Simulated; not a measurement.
Neutral copernicium inside a hard spherical wall (all orbitals vanish at R), configuration held at [Rn] 5f14 6d10 7s2 and not refilled when levels cross. Calculated with a radial shooting solver on a logarithmic mesh with Libxc functionals: scalar-relativistic Kohn-Sham, PBE, spin-polarised, spherical densities, finite nucleus; Fermi nuclear charge, rms radius 6.07 fm (estimated from 0.836 A^(1/3) + 0.57 fm). Eigenvalues in eV for spin up, with the zero of energy where the potential of the charges vanishes at infinity; a dash marks a level that is unbound or too diffuse for the functional's potential to be trusted. A positive occupied level is held by the wall or, in an anion where self-interaction has pushed it up, behind a barrier. The pressure on the wall is -dE/dV.

R (bohr)  E (hartree)  kinetic (hartree)    e(5f)    e(6p)   e(7s)   e(6d)  e(7p, empty)  e(7d, empty)  pressure (GPa)
free      -46909.0737          62071.089  -72.549  -61.140  -9.266  -8.090             -             -               0
20        -46909.0737          62071.089  -72.549  -61.140  -9.266  -8.090             -             -        < 0.0001
10        -46909.0737          62071.090  -72.547  -61.138  -9.264  -8.088        -0.714         3.096        0.000806
7         -46909.0710          62071.121  -72.419  -61.014  -9.157  -7.975         0.072         6.718           0.206
6         -46909.0603          62071.221  -72.082  -60.689  -8.867  -7.682         1.089         9.913            1.40
4         -46908.7081          62073.455  -67.142  -56.112  -4.104  -3.497        10.899        30.895            92.7
3.5       -46908.1842          62076.244  -62.613  -52.093   0.914   0.412        19.686        46.143             309
3         -46906.7872          62083.009  -54.168  -44.846  11.772   8.094        37.551        73.850            1160
2         -46888.1025          62162.741   -2.714    1.002  110.78  66.468        178.34        255.17           31400
1.5       -46822.1252          62414.289   86.449   106.15  357.79  205.31        484.90        606.55          286000

Timing: 10 timed runs behind this took 0.24 to 0.32 s of wall time each (median 0.27 s), on one thread (processor not recorded).
